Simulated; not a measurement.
Trial structure: CH4F2Si (intended: SMILES C[SiH](F)F), torsions set: H5-C1-Si2-F3 = 120 deg.

```xyz
8

C     -0.9889    -0.0173     0.1228
Si     0.8647    -0.0313    -0.0966
F      1.2476     0.4299    -1.6726
F      1.5676     1.0480     0.9917
H     -1.3361    -1.0336     0.4004
H     -1.2605     0.6987     0.9254
H     -1.4710     0.2919    -0.8273
H      1.3766    -1.3863     0.1563
```
Charge 0, spin multiplicity 1.

Task: What does the optimisation end at, by PBE/def2-TZVP, restricted?

Result: After 5 energy evaluations the energy has fallen by 5.01 kcal/mol and the intended bonds are there. The end point (Cs): first-order saddle, 135i cm⁻¹. The set torsions now read 121°. The lowest imaginary mode moves mainly H6, H7, H5. The symmetry of the start probably held the run here.
Displaced along the imaginary mode, the structure relaxes by a further 1.06 kcal/mol and now the bonds are those of the previous point (now against before: another conformation, F–Si–C–H torsions 58/59/61/62/179° against 1/119/121°). The end point (Cs): minimum. The set torsions now read 62°.

Final geometry:
```xyz
8

C     -0.9881    -0.0032     0.1250
Si     0.8518    -0.0415    -0.0788
F      1.2283    -0.0024    -1.6438
F      1.5028     1.2686     0.5938
H     -1.4468    -0.8843    -0.3470
H     -1.2584    -0.0047     1.1909
H     -1.4142     0.8982    -0.3384
H      1.5263    -1.2276     0.5123
```

Bonds are judged by distance (1.2 times the sum of covalent radii, 1.32 for bridging hydrogen, 1.5 where pieces are held stiffly; atoms across a flat four-ring of two O, N, S or halogen bridges, and doubly bridged s-block atoms, are not joined).
